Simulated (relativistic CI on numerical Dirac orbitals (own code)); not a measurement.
Hs LXXX: sensitivity of the levels to the model

Base calculation: Dirac-Coulomb-Breit CI, separate exchange-only KLI orbitals for each configuration, QED by a radiative potential, unscaled Slater integrals.

Configuration list (outside the closed core [Ar]): 3d¹⁰4s, 3d¹⁰4p, 3d¹⁰4d, 3d¹⁰4f, 3d¹⁰5s, 3d¹⁰5p, 3d¹⁰5d, 3d¹⁰5f, 3d⁹4s², 3d¹⁰5g, 3d⁹4p², 3d⁸4s4p², 3d¹⁰6s, 3d⁹4p4d, 3d⁹4s4p, 3d¹⁰6p, 3d⁸4s4d², 3d⁹4p4f, 3d¹⁰6d, 3d¹⁰6f, 3d⁹4d², 3d⁸4s4f², 3d⁹4d4f, 3d⁹4s4d, 3d¹⁰7s, 3d⁹4f², 3d⁹4s4f, 3d¹⁰8s, 3d⁸4s²4p, 3d⁸4s²4d, 3d⁹4s5s, 3d⁸4s²4f, 3d⁹4s5p, 3d⁸4s4p4d, 3d⁹4s5d, 3d⁸4s4p4f. Levels of other configurations are missing.

Variants: (1) configuration mixing switched off; (2) QED terms removed. Shifts of the energy above 3d¹⁰4s ²S1/2, in eV, for the lowest level and the first level of each name with at least 55 % of one term (blank where a level changes its place among those of its configuration and J or its character, or is not in the variant):

```tsv
Level	Base	Δ(1)	Δ(2)
3d¹⁰4s ²S1/2	0.00	0.00	0.00
3d¹⁰4p ²P°1/2	198.65	-2.07	+5.54
3d¹⁰4p ²P°3/2	989.89	-2.47	+5.65
3d¹⁰4d ²D3/2	1260.45	-2.54	+7.37
3d¹⁰4d ²D5/2	1407.80	-2.70	+7.10
3d¹⁰4f ²F°5/2	1683.48	-2.90	+7.48
3d¹⁰4f ²F°7/2	1730.51	-2.98	+7.33
3d¹⁰5s ²S1/2	2932.98	-3.19	+3.81
3d¹⁰5p ²P°1/2	3029.22	-3.27	+6.42
3d¹⁰5p ²P°3/2	3407.00	-3.13	+6.44
3d¹⁰5d ²D3/2	3538.43	-3.17	+7.28
3d¹⁰5d ²D5/2	3611.36	-3.21	+7.14
3d⁹4s² ²D5/2	3695.70	+0.47	-7.29
3d¹⁰5f ²F°5/2	3735.51	-3.31	+7.34
```

At this charge energies of transitions that change n are usually good to better than 1 %, and those within a shell (Δn = 0) to a few per cent.

Ionisation energy from the two ground configurations alone: base 7343.6 eV; QED terms removed 7350.93 eV. The NIST ASD value (theoretical) is 7340 eV.

LS names give the leading component of a level, which can be under half, so a name can repeat, a term be missing and a line seem to break the LS rules.

Run times: 3 timed runs behind this took 5.1 to 8 s of wall time each, on one thread (processor not recorded).
